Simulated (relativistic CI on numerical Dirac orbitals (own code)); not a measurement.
Method of calculation: Dirac-Coulomb-Breit CI, separate exchange-only KLI orbitals for each configuration, model QED, unscaled Slater integrals (own radial code, finite nucleus).

The strongest absorption lines from the ground level of an ion, among the configurations computed and to levels below about 88.7 eV (vacuum wavelength in Å, gf): 139.94 (0.018), 142.16 (0.016), 144.11 (0.036), 152.55 (0.062), 192.43 (0.02), 225.17 (0.74).

(1) Which ion is it?
A. Fl10+
B. Lv12+
C. Og12+
D. Og14+

## Answers

(1) D. Og14+ has 104 electrons and the ground level 6s2 6p6 6d4 3P_0; the strongest line goes to 6s2 6p6 6d3 7p 3D°_1. The pattern of lines fixes the number of electrons, and along that sequence the line energies rise steadily with the charge (about as its square where n changes within one kind of shell, about linearly where n is kept but much faster in heavy ions where fine structure, which grows about as Z⁴, sets the gap, and irregularly where shells cross), which fixes Z. Configurations outside the model, such as inner-shell arrays, can give stronger lines. At this charge energies of transitions that change n are usually good to better than 1 %, and those within a shell (Δn = 0) to a few per cent. Terms inside the open d or f shell come out 10 to 20 % too wide with unscaled integrals. Levels and lines within the n = 5 or 6 shells can be off by up to 10 % or somewhat more, and those that change n by about 2 %, since core polarisation is missing.

LS names give the leading component of a level, which can be under half, so a name can repeat, a term be missing and a line seem to break the LS rules.

Time and hardware: the calculation behind this took 2.1 s of wall time on one thread of Intel Xeon 6975P-C (Granite Rapids). The host was shared, so the time is rough.
